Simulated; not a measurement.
`[F][Ga-]1([Cl])[O]C=CC=[O+]1` + HCl → `[F][Ga]([Cl])[Cl]` + `O=C/C=C\O` at 700 K and 1 bar (ligand exchange at a Ga–O bond).

Calculated with an electronic-structure code (gas phase, PBE0-D4/def2-TZVP geometries, no zero-point term in ΔE). CCSD(T)/CBS adds triple-zeta CCSD(T) − MP2 to the extrapolated MP2 energy (def2 sets, frozen cores). This one scheme is used for every species. For Ga outer-core shells are correlated without core-valence functions, which leaves a few kJ/mol of doubt a bond. Scalar relativity is left out up to krypton. Each species was taken in one conformer, which may not be the lowest.

```
                       species  CCSD(T)/CBS energy (Eh)  H − E (kJ/mol)  S (J/(mol·K))
`[F][Ga-]1([Cl])[O]C=CC=[O+]1`              -2749.96297           255.4          535.5
                           HCl               -460.38127            38.4          211.8
           `[F][Ga]([Cl])[Cl]`              -2943.43698            60.2          389.6
                   `O=C/C=C\O`               -266.88308           235.0          375.8
```

H − E and S are ideal-gas, rigid-rotor, harmonic terms from PBE0-D4/def2-TZVP, for one conformer and one mirror image of each species. 1 Eh = 2625.50 kJ/mol, R = 8.31446 J/(mol·K).

Question: By hand: ΔE, ΔH, ΔS and ΔG.

Answer: ΔE = (-2943.43698) + (-266.88308) − (-2749.96297) − (-460.38127) = 0.02418 Eh = 63.5 kJ/mol. Δ(H − E) = 60.2 + 235.0 − 255.4 − 38.4 = 1.4, so ΔH = 64.9 kJ/mol. ΔS = 389.6 + 375.8 − 535.5 − 211.8 = 18.1 J/(mol·K). ΔG = 64.9 − 700 × (18.1)/1000 = 52.2 kJ/mol.

Question: By hand: the equilibrium constant, and the temperature at which ΔG would vanish if ΔH and ΔS stayed fixed.

Answer: log₁₀ K = −ΔG/(RT ln 10) = -3.9. ΔG = 0 at ΔH/ΔS = 3586 K, far beyond where these terms or the molecules hold.

ΔH outweighs TΔS. A doubt of 5 kJ/mol in ΔE shifts log₁₀ K by 0.4 here. Other conformers and mirror images would add mixing entropy, several J/(mol·K) or more a flexible species. Modes under 60 cm⁻¹, often nearly free rotors, make the harmonic entropy too high. These are equilibria of isolated gas molecules and say nothing of rates. Largest T1 diagnostic: 0.018 (customary marks: 0.02 for closed shells, 0.045 for open ones).

Wall times of runs on species here (2 to 11 atoms): PBE0-D4/def2-TZVP relaxation (4 runs), 0.65 to 27 s each on 2 threads, plus one NVIDIA H100 GPU for one of the runs; PBE0-D4/def2-TZVP vibrational analysis (4 runs), 1.5 s to 4.3 min each on 2 threads, plus one NVIDIA H100 GPU for one of the runs. The processor was AMD EPYC 7R13 (where recorded). Some hosts and some GPUs were shared, and the program was a development build.
